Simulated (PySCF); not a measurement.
Species: C7H8F2.
Geometry (GFN2-xTB, Å), atoms numbered from 1 in this order:
```
atom  x, y, z in Å
C1     2.678    0.569   -1.100
C2     1.820    0.241   -0.334
C3     0.792   -0.161    0.613
F4     1.404   -0.545    1.799
C5    -0.210    0.974    0.870
C6    -1.207    0.820   -0.273
C7    -1.378   -0.695   -0.417
F8    -2.416   -1.120    0.392
C9    -0.063   -1.321    0.060
H10    3.423    0.857   -1.780
H11    0.270    1.950    0.893
H12   -0.694    0.789    1.830
H13   -2.161    1.302   -0.066
H14   -0.794    1.226   -1.197
H15   -1.659   -1.001   -1.431
H16   -0.266   -2.024    0.869
H17    0.452   -1.850   -0.740
```

Method used: TDDFT PBE0/def2-SVPD, vertical, gas phase, core orbitals frozen in the response (PySCF 2.14.0, density-fitted response routines).

Broadening: Gaussians 0.3 eV wide at half height, area fixed by f = 4.319×10⁻⁹ ∫ε dν̃. The width is an assumption, not a result. The curve ends short of the highest state used, and states not computed would add to its high-energy end.

E (eV), ε (L mol⁻¹ cm⁻¹) and a bar:
```
     5.81          0 
     5.87          0 
     5.93          1 
     5.99          2 
     6.05          4 
     6.11          7 
     6.17         11 
     6.23         13 
     6.29         13 
     6.35         10 
     6.41          7 
     6.47          5 
     6.53          8 
     6.59         24 
     6.65         65 
     6.71        143 #
     6.77        253 ##
     6.83        358 ##
     6.89        406 ###
     6.95        371 ###
     7.01        275 ##
     7.07        171 #
     7.13        101 #
     7.19         71 
     7.25         77 #
     7.31        144 #
     7.37        363 ###
     7.43        881 ######
     7.49       1802 ############
     7.55       2989 #####################
     7.61       3994 ############################
     7.67       4330 ##############################
     7.73       3923 ###########################
     7.79       3255 #######################
     7.85       2945 ####################
     7.91       3185 ######################
```

Question: Where are the band maxima, and which computed states make them?

Answer: 198 nm (6.26 eV), ε about 13, made up of S1 (100%); 180 nm (6.90 eV), ε about 410, made up of S2 (100%); 162 nm (7.67 eV), ε about 4300, made up of S4 (98%) (ε in L mol⁻¹ cm⁻¹; maxima over ε = 5, shares over 10%). At its high-energy end, 7.91 eV, the curve is still rising (ε about 3200, from S4 and S5). The states used: S1 6.26 eV (f 0.0001); S2 6.89 eV (f 0.0045); S3 7.25 eV (f 0.0005); S4 7.66 eV (f 0.047); S5 8.01 eV (f 0.040); S6 8.17 eV (f 0.0000); S7 8.42 eV (f 0.0047); S8 8.51 eV (f 0.0068).

Question: Coming from long wavelengths, where does ε first pass 100 L mol⁻¹ cm⁻¹?

Answer: At about 186 nm (6.68 eV), 0.43 eV above S1.

Question: On this curve, what absorbance would a 10⁻³ mol/L sample give at 193 nm over a 1 cm path?

Answer: 193 nm is 6.424 eV, where ε is about 6.1 L mol⁻¹ cm⁻¹, so A = ε c l ≈ 0.0061 (Beer–Lambert, with the gas-phase spectrum and the assumed width).

Question: What would ε be at 7.67 eV, the highest of these maxima, with half the width (0.15 eV)?

Answer: About 8340 L mol⁻¹ cm⁻¹ against 4330, a factor of about 1.9; a lone state at its own centre would give exactly 2.

One conformer stands for the species.

The TDDFT PBE0/def2-SVPD run behind this (17 atoms in its input) needed 76 s of wall time on one thread of Arm Neoverse V1, with a peak memory of 0.98 GiB. The host was shared with other jobs.
